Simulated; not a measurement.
Reaction (formal exchange of groups at a C–S bond): `[Li][S]C` + `[CH3][GeH2][Cl]` → `C[CH2][GeH2][Cl]` + `[Li][SH]`

Gas-phase electronic energies from the program, PBE0-D4/def2-TZVP geometries. CBS: MP2 limit from def2 TZ/QZ plus the TZ coupled-cluster correction, frozen cores. Functionals use def2-TZVPP. For Ge, Li outer-core shells are correlated without core-valence functions, which leaves a few kJ/mol of doubt a bond. Scalar relativity is left out up to krypton. One conformer a species, not always the lowest.

| species | PBE-D4 energy (Eh) |
| --- | --- |
| `[Li][S]C` | -445.42459 |
| `[CH3][GeH2][Cl]` | -2577.82843 |
| `C[CH2][GeH2][Cl]` | -2617.09937 |
| `[Li][SH]` | -406.16449 |

(1) Work out ΔE.

(2) What do rigid-rotor, harmonic-oscillator terms from PBE0-D4/def2-TZVP frequencies (298.15 K, 1 bar) make of the CCSD(T)/CBS value? (An estimate is asked.)

Largest T1 diagnostic among the species: 0.010.

## Answers

(1) ΔE = (-2617.09937) + (-406.16449) − (-445.42459) − (-2577.82843) = -0.01084 Eh = -6.8 kcal/mol. CCSD(T)/CBS gives -8.0 kcal/mol.

(2) Computed: ΔZPE = -0.8 kcal/mol, ΔH = -8.9 kcal/mol, ΔS = -23 J/(mol·K), ΔG = -7.3 kcal/mol. Modes under 50 cm⁻¹ make the entropy rough.

Leaving LDA and LC-ωPBE aside and taking each functional with its dispersion term where it has one, the values, not all of them listed here, spread over 1.1 kcal/mol, from CAM-B3LYP-D4 to revPBE-D4. LDA lies −2.2 kcal/mol from PBE without D4. In def2-TZVPP, CCSD(T) changes the Hartree–Fock value by −1.0 kcal/mol (the triples alone add +0.1 kcal/mol) and MP2 changes it by −0.8 kcal/mol.

Wall-clock times of runs on species here (3 to 11 atoms): revPBE-D4/def2-TZVPP single point (4 runs), 0.76 to 2.5 s each; PBE0-D4/def2-TZVPP single point (4 runs), 0.7 to 3.5 s each; B3LYP-D4/def2-TZVPP single point (4 runs), 0.86 to 5.5 s each; PBE0-D4/def2-TZVP vibrational analysis (4 runs), 5.5 s to 2.3 min each. They ran on 2 to 4 threads of AMD EPYC 7R13 (where recorded). Some hosts were shared, so the times are rough. The program was a development build.
